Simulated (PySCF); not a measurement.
Job file and geometry (Å, from GFN2-xTB) of an NMR shielding run on `InChI=1S/C5H10SSi/c1-4(6)5-2-3-7-5/h5H,2-3,7H2,1H3/t5-/m0/s1`, GIAO PBE0/pcSseg-1 NMR shielding, non-relativistic, gas phase in PySCF; density fitting, a coarse starting grid and PySCF grid level 2 are the driver's defaults:

```
$ OMP_NUM_THREADS=1 python probes_run.py task.json out

{"job": {"kind": "nmr", "xc": "PBE0", "basis": "pcSseg-1"}, "charge": 0, "multiplicity": 1}
C      2.204805     0.171579     1.385044
C      1.388690     0.110619     0.133346
S      1.984869     0.708773    -1.268194
C      0.045199    -0.437200     0.261708
C     -0.683305    -0.916719    -1.003552
C     -1.998133    -0.112952    -0.911994
Si    -1.320557     0.943730     0.518722
H      3.044817     0.851462     1.267533
H      2.596591    -0.822546     1.608398
H      1.591774     0.486276     2.229667
H      0.008293    -1.167095     1.071725
H     -0.835000    -1.995413    -1.012979
H     -0.111105    -0.640221    -1.887938
H     -2.251307     0.406153    -1.833216
H     -2.848626    -0.739627    -0.649132
H     -1.962619     0.875494     1.831331
H     -0.861383     2.289718     0.198004
```

Problem. What does the program print?

Solution. 
```
coarse grid: 14880 points
cycle   1  E = -883.5363783286  dE =  7.781e-01  |g| = 4.628e-01  |ddm| = 3.827e+00
cycle   2  E = -883.4827737489  dE =  5.360e-02  |g| = 6.551e-01  |ddm| = 1.342e+00
cycle   3  E = -883.5954387777  dE = -1.127e-01  |g| = 1.452e-01  |ddm| = 9.008e-01
cycle   4  E = -883.6005782676  dE = -5.139e-03  |g| = 4.600e-02  |ddm| = 2.196e-01
cycle   5  E = -883.6011285494  dE = -5.503e-04  |g| = 1.356e-02  |ddm| = 7.883e-02
cycle   6  E = -883.6011790549  dE = -5.051e-05  |g| = 2.737e-03  |ddm| = 1.916e-02
cycle   7  E = -883.6011808680  dE = -1.813e-06  |g| = 5.061e-04  |ddm| = 3.586e-03
final grid: 133432 points
cycle   8  E = -883.6456067077  dE = -2.657e-05  |g| = 1.009e-02  |ddm| = 3.409e-02
cycle   9  E = -883.6455450048  dE =  6.170e-05  |g| = 1.781e-02  |ddm| = 3.145e-02
cycle  10  E = -883.6456320940  dE = -8.709e-05  |g| = 2.477e-03  |ddm| = 2.408e-02
cycle  11  E = -883.6456337376  dE = -1.644e-06  |g| = 3.079e-04  |ddm| = 3.091e-03
cycle  12  E = -883.6456337595  dE = -2.187e-08  |g| = 1.060e-04  |ddm| = 4.986e-04
cycle  13  E = -883.6456337622  dE = -2.719e-09  |g| = 3.257e-05  |ddm| = 1.327e-04
cycle  14  E = -883.6456337624  dE = -2.656e-10  |g| = 6.694e-06  |ddm| = 4.265e-05
converged SCF energy = -883.6456337624

GIAO shielding tensors (ppm)
atom      isotropic    diamagn.    paramagn.     s11        s22        s33       span
  0 C      145.560     247.747    -102.186    118.565    133.756    184.360     65.795
  1 C      -79.733     257.829    -337.562   -253.303   -128.144    142.249    395.552
  2 S     -261.200    1058.302   -1319.502  -1209.082   -266.075    691.557   1900.640
  3 C      128.331     255.312    -126.980     82.368    144.914    157.712     75.343
  4 C      158.775     248.183     -89.408    146.930    153.097    176.297     29.367
  5 C      183.137     254.131     -70.994    167.874    178.874    202.665     34.791
  6 Si     353.293     880.155    -526.862    304.854    348.004    407.022    102.168
  7 H       28.618      29.172      -0.554     24.426     28.851     32.577      8.151
  8 H       28.982      28.428       0.554     25.701     27.812     33.433      7.732
  9 H       29.083      29.893      -0.810     25.440     29.462     32.348      6.908
 10 H       27.467      34.097      -6.630     23.584     27.663     31.154      7.570
 11 H       29.364      31.193      -1.829     25.138     27.193     35.761     10.623
 12 H       27.573      31.476      -3.903     24.004     26.556     32.160      8.156
 13 H       30.313      29.839       0.474     25.679     27.839     37.421     11.742
 14 H       30.169      30.079       0.090     26.724     27.345     36.438      9.714
 15 H       26.493      29.587      -3.094     23.611     24.559     31.308      7.697
 16 H       27.302      29.552      -2.249     24.693     25.951     31.264      6.571
```

Problem. Turn these shieldings into chemical shifts. Chemical shifts δ = σref − σ; 13C (σ = 186.93 ppm) and 29Si (σ = 349.16 ppm) and 1H (σ = 31.72 ppm) against TMS; 33S (σ = 503.73 ppm) against CS2, all at this level.

Solution. Averaging equivalent atoms: C 1: 266.7; C 3: 58.6; C 0: 41.4; C 4: 28.2; C 5: 3.8; S 2: 765; Si 6: -4.1; H 15: 5.22; H 16: 4.41; H 10: 4.25; H 12: 4.14; H 7/8/9: 2.82; H 11: 2.35; H 14: 1.55; H 13: 1.40 ppm. 

Size and cost of the density-fitted run: 183 basis functions, 60 s wall time on 1 thread of an Arm Neoverse N1, shared host; peak memory 0.83 GiB.
